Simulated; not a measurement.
Gas-phase electronic energies from the program, PBE0-D4/def2-TZVP geometries. CCSD(T)/CBS is the MP2 limit (def2-TZVPP, def2-QZVPP) plus CCSD(T) − MP2 in def2-TZVPP, frozen cores. This one scheme is used for every species. DFT in def2-TZVPP. B3LYP here is the variant with VWN-RPA as its local correlation; programs differ in this. def2 core potentials past Kr. For Sn outer-core shells are correlated without core-valence functions, which leaves a few kJ/mol of doubt a bond.

Reaction (hydrogenolysis of a C–Sn bond): `CC#[C][SnH3]` + H₂ → `C#CC` + `[SnH4]`

```json
{"species": "`CC#[C][SnH3]`", "B3LYP-D4 energy (Eh)": "-332.28016"}
{"species": "H₂", "B3LYP-D4 energy (Eh)": "-1.18011"}
{"species": "`C#CC`", "B3LYP-D4 energy (Eh)": "-116.71151"}
{"species": "`[SnH4]`", "B3LYP-D4 energy (Eh)": "-216.75114"}
```

Work out ΔE.

ΔE = (-116.71151) + (-216.75114) − (-332.28016) − (-1.18011) = -0.00238 Eh = -6.2 kJ/mol. CCSD(T)/CBS gives +2.7 kJ/mol.

Largest T1 diagnostic among the species: 0.013.

In def2-TZVPP, CCSD(T) changes the Hartree–Fock value by +20.6 kJ/mol (the triples alone add +5.3 kJ/mol) and MP2 changes it by +29.8 kJ/mol. The D4 term adds +7.4 kJ/mol with B3LYP and +4.1 kJ/mol with PBE0; it sums over pairs of atoms, weighted by their polarisabilities, and B3LYP, whose exchange is more repulsive, gets the larger term.

Wall-clock times of runs on species here (2 to 10 atoms): PBE0-D4/def2-TZVPP single point (4 runs), 0.05 to 1.9 s each; PBE0-D4/def2-TZVP vibrational analysis (3 runs), 0.15 to 22 s each. They ran on 2 to 4 threads of AMD EPYC 7R13 or Arm Neoverse V1 (where recorded). Some hosts were shared, so the times are rough. The program was a development build.
